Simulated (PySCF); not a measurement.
The numbers below are computed, except where a source is named.
## GaH2SO2

GaH2SO2 is a small molecule (built as: end group S), neutral, doublet. The structure, one conformer, was relaxed in the gas phase by PBE0-D3(BJ)/def2-SVP. No frequency run checks that it is a minimum.

SMILES: [OH][Ga]([OH])[S]

```xyz
6

O     1.286    0.979    0.716
Ga    0.115   -0.257    0.223
O    -1.034    0.179   -1.065
S     0.123   -2.223    1.192
H     1.190    1.801    0.223
H    -1.658   -0.511   -1.313
```
Atom numbers follow the order of the file, from 1.

EPR values by unrestricted B3LYP, IGLO-III on O S, def2-TZVP-core on Ga, pcH-1 on H (-core: s and p functions uncontracted, three tight s functions added).

Question: Predict g and the largest hyperfine couplings. Where does the spin sit?

Answer: g = 2.0030, 2.0315, 2.3197. The spin sits on S4 (102 %, bonded to 1 Ga) by Mulliken populations.
```json
{"atom": "S4", "isotope": "33S", "isotropic (MHz)": "33.9", "dipolar, principal values (MHz)": "-85.2, -85.2, 170.5"}
{"atom": "Ga2", "isotope": "69Ga", "isotropic (MHz)": "-121.7", "dipolar, principal values (MHz)": "-6.0, 0.4, 5.5"}
{"atom": "O3", "isotope": "17O", "isotropic (MHz)": "1.0", "dipolar, principal values (MHz)": "-6.3, 3.1, 3.3"}
{"atom": "O1", "isotope": "17O", "isotropic (MHz)": "-3.2", "dipolar, principal values (MHz)": "-1.7, 0.7, 1.0"}
{"atom": "H6", "isotope": "1H", "isotropic (MHz)": "-1.2", "dipolar, principal values (MHz)": "-3.3, -0.1, 3.4"}
{"atom": "H5", "isotope": "1H", "isotropic (MHz)": "1.7", "dipolar, principal values (MHz)": "-1.3, -0.8, 2.1"}
```

Question: How do the isotropic couplings move with BHandHLYP?

Answer: S4 33.9 to 48.0 MHz, Ga2 -121.7 to -120.7 MHz, O3 1.0 to 0.2 MHz, O1 -3.2 to -3.5 MHz.

Hyperfine couplings lack scalar relativity, which matters from Cu on.

The 2 runs behind this took 4.2 min in all, one thread each of Arm Neoverse N1 on a shared host, launched as `OMP_NUM_THREADS=1 python cluster_run.py task.json out`.
